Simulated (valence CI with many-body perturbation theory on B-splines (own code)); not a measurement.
E1 line list for Ra LXXV

Method: relativistic CI+MBPT: four valence electrons over a frozen Dirac-Fock core [Ne], radial functions for each j: 11 s, 11 p, 10 d, 8 f, 5 g, 2 h, with the one-electron correlation potential Σ1 (screened to all orders), the two-electron term Σ2, the three-electron term Σ3, Breit, model QED; selected single and double excitations, second order for the rest, scaled by the run's own slope (own B-spline code, finite nucleus).

The last digits are not significant, and no measured levels were compared; by estimate large intervals hold to a few tenths of a per cent, small ones and those within an open d or f shell to about a per cent. Among the levels kept, up to 590 cm⁻¹ of a level comes from second order outside the variational space, and about a tenth of that is noise between levels of different J, which matters for small intervals.

Lines 51 to 100 of 552 in falling wavelength, among levels below 3391.9 eV, chosen from the strongest by gf and those to the six lowest levels. Wavelengths and rates use the calculated energies. Electric multipoles are in the length gauge, E1 and E2 with the static RPA response of the core. Weak lines are less certain than strong ones. Lines between different terms over intervals too small for the method are left out, as are lines whose strength nearly cancels. The highest levels of a list are the least certain.

Levels are named by their leading jj configuration (3d3/2^4 stands for four electrons in 3d with j = 3/2), which in mixed levels can hold well under half, so a name can repeat and another be missing. Letters in brackets count levels of one name in rising energy.

```tsv
λ vac (Å)	Upper	Lower	A (s⁻¹)	log gf	Branch %
48.57	(3p1/2^2 3d5/2^2) J=2	(3s 3p1/2 3d5/2^2) J=3 [a]	1.16e+11	-0.69	8.1
48.17	(3s 3p1/2^2 3p3/2) J=1	(3s^2 3p1/2 3p3/2) J=1	2.55e+10	-1.58	0.9
48.17	(3p1/2^2 3d3/2 3d5/2) J=4	(3s 3p1/2 3d3/2 3d5/2) J=4 [b]	4.45e+10	-0.86	5.3
47.98	(3s 3p1/2 3p3/2 3d5/2) J=4 [c]	(3s^2 3p3/2 3d5/2) J=4	3.04e+10	-1.02	0.6
47.97	(3s 3p1/2^2 3d3/2) J=2	(3s 3p1/2^2 3p3/2) J=1	1.48e+10	-1.59	16.5
47.83	(3s 3p1/2 3p3/2 3d3/2) J=2 [d]	(3s^2 3p3/2 3d3/2) J=3	5.19e+10	-1.05	0.2
47.83	(3p1/2^2 3d5/2^2) J=4	(3s 3p1/2 3d5/2^2) J=5	1.10e+11	-0.47	8.8
47.54	(3p1/2^2 3d3/2 3d5/2) J=4	(3s 3p1/2 3d3/2 3d5/2) J=5	1.12e+11	-0.47	13.2
47.50	(3p1/2^2 3p3/2 3d3/2) J=2	(3s 3p1/2 3p3/2 3d3/2) J=3 [a]	5.29e+10	-1.05	6.7
47.42	(3p1/2 3p3/2^2 3d3/2) J=2 [b]	(3s 3p3/2^2 3d3/2) J=3 [a]	6.47e+10	-0.96	0.4
47.20	(3p1/2 3p3/2^2 3d3/2) J=3 [b]	(3s 3p3/2^2 3d3/2) J=4	9.28e+10	-0.66	0.6
47.15	(3p1/2^2 3d3/2 3d5/2) J=3	(3s 3p1/2 3d3/2 3d5/2) J=2 [b]	3.82e+10	-1.05	5.0
47.14	(3s 3p1/2 3d3/2 3d5/2) J=5	(3s 3p1/2 3p3/2 3d5/2) J=4 [c]	1.86e+10	-1.17	2.7
47.13	(3s^2 3p1/2 3d3/2) J=2	(3s^2 3p1/2 3p3/2) J=2	1.72e+10	-1.54	98.5
47.13	(3p1/2^2 3p3/2 3d5/2) J=4	(3s 3p1/2 3p3/2 3d5/2) J=5	8.80e+10	-0.58	2.8
47.12	(3s 3p1/2 3d3/2 3d5/2) J=2 [b]	(3s 3p1/2 3p3/2 3d5/2) J=3 [b]	6.31e+10	-0.98	2.0
47.00	(3p1/2^2 3d3/2^2) J=2	(3s 3p1/2 3d3/2^2) J=2 [a]	7.15e+10	-0.93	25.3
46.79	(3p1/2^2 3p3/2^2) J=2	(3s 3p1/2 3p3/2^2) J=3	1.10e+11	-0.74	2.3
46.71	(3p1/2^2 3d3/2^2) J=2	(3p1/2^2 3p3/2 3d3/2) J=3	8.51e+10	-0.86	30.1
46.69	(3p1/2^2 3p3/2 3d3/2) J=3	(3s 3p1/2 3p3/2 3d3/2) J=4	1.16e+11	-0.58	3.9
46.66	(3p1/2^2 3d3/2 3d5/2) J=3	(3s 3p1/2 3d3/2 3d5/2) J=4 [a]	1.02e+11	-0.63	13.4
46.48	(3p1/2^2 3d3/2 3d5/2) J=2	(3p1/2^2 3p3/2 3d5/2) J=3	7.45e+10	-0.92	9.1
46.14	(3p1/2^2 3p3/2 3d5/2) J=3	(3s 3p1/2 3p3/2 3d5/2) J=4 [b]	5.59e+10	-0.90	1.7
45.23	(3s^2 3p1/2 3d3/2) J=2	(3s^2 3p1/2 3p3/2) J=1	2.55e+08	-3.41	1.5
45.10	(3p1/2^2 3p3/2 3d3/2) J=1	(3p1/2^2 3p3/2^2) J=2	1.15e+11	-0.98	2.9
44.39	(3p1/2^2 3d5/2^2) J=4	(3s 3p1/2 3d5/2^2) J=4 [a]	2.46e+10	-1.18	2.0
44.30	(3s 3p1/2^2 3d3/2) J=1	(3s 3p1/2^2 3p3/2) J=2	9.51e+09	-2.08	10.3
43.84	(3s 3p1/2 3d3/2 3d5/2) J=4 [a]	(3s 3p1/2 3p3/2 3d5/2) J=5	2.62e+10	-1.17	3.2
43.79	(3s 3p1/2 3d3/2 3d5/2) J=4 [b]	(3s 3p1/2 3p3/2 3d5/2) J=4 [b]	3.14e+10	-1.09	2.1
42.83	(3s 3p1/2^2 3d3/2) J=2	(3s 3p1/2^2 3p3/2) J=2	1.60e+10	-1.66	17.8
42.50	(3p1/2^2 3p3/2 3d5/2) J=4	(3s 3p1/2 3p3/2 3d5/2) J=4 [a]	5.13e+10	-0.90	1.6
40.68	(3p1/2^2 3d3/2 3d5/2) J=4	(3p1/2^2 3p3/2 3d5/2) J=4	3.80e+10	-1.07	4.5
40.38	(3s 3p1/2 3d3/2 3d5/2) J=5	(3s 3p1/2 3p3/2 3d5/2) J=5	2.58e+10	-1.16	3.8
38.37	(3s^2 3p1/2 3d3/2) J=1	(3s^2 3p1/2 3p3/2) J=2	1.28e+10	-2.07	0.1
37.10	(3s^2 3p1/2 3d3/2) J=1	(3s^2 3p1/2 3p3/2) J=1	2.83e+09	-2.76	0.0
30.76	(3s 3p1/2 3d5/2^2) J=4 [b]	(3s^2 3d3/2 3d5/2) J=3	6.88e+10	-1.06	4.9
30.05	(3s 3p1/2 3d3/2 3d5/2) J=3 [d]	(3s^2 3d3/2^2) J=2	1.02e+11	-1.01	0.7
28.66	(3s 3p1/2^2 3d5/2) J=3	(3s^2 3p1/2 3d3/2) J=2	3.82e+09	-2.48	0.6
28.55	(3s 3p1/2 3d5/2^2) J=4 [a]	(3s 3p1/2 3p3/2 3d5/2) J=3 [c]	6.50e+10	-1.15	4.2
28.01	(3s 3p1/2 3d5/2^2) J=3 [b]	(3s 3p1/2 3p3/2 3d5/2) J=2 [d]	4.42e+11	-0.44	20.1
27.81	(3s 3p1/2 3d3/2 3d5/2) J=3 [b]	(3s 3p1/2 3p3/2 3d3/2) J=3 [c]	1.26e+11	-0.99	8.4
27.67	(3s 3p1/2 3d5/2^2) J=3 [a]	(3s 3p1/2 3p3/2 3d5/2) J=2 [c]	1.52e+11	-0.91	10.8
27.67	(3s 3p1/2 3d5/2^2) J=2 [b]	(3s 3p1/2 3p3/2 3d5/2) J=2 [d]	1.29e+11	-1.13	6.7
27.57	(3s 3p1/2 3d5/2^2) J=1 [a]	(3s 3p1/2 3p3/2 3d5/2) J=2 [d]	1.89e+11	-1.19	9.1
27.50	(3s 3p1/2 3d3/2 3d5/2) J=4 [b]	(3s 3p1/2 3p3/2 3d3/2) J=3 [c]	3.06e+11	-0.50	20.3
27.50	(3s 3p1/2 3d5/2^2) J=5	(3s 3p1/2 3p3/2 3d5/2) J=4 [c]	2.91e+11	-0.44	25.4
27.49	(3s 3p1/2 3d5/2^2) J=4 [b]	(3s 3p1/2 3p3/2 3d5/2) J=3 [d]	5.84e+11	-0.23	41.5
27.40	(3s 3p1/2 3d5/2^2) J=4 [a]	(3s 3p1/2 3p3/2 3d5/2) J=3 [b]	1.30e+11	-0.88	8.5
27.38	(3s 3p1/2 3p3/2 3d5/2) J=2 [b]	(3s 3p1/2 3p3/2^2) J=2 [b]	1.83e+11	-0.99	5.9
27.35	(3s 3p1/2 3d3/2 3d5/2) J=2 [c]	(3s 3p1/2 3p3/2 3d3/2) J=1 [c]	1.47e+11	-1.09	10.8
```

Time and hardware: a run of the calculation behind this took 1.8 min on one thread of Arm Neoverse V2. The host was shared with other jobs.
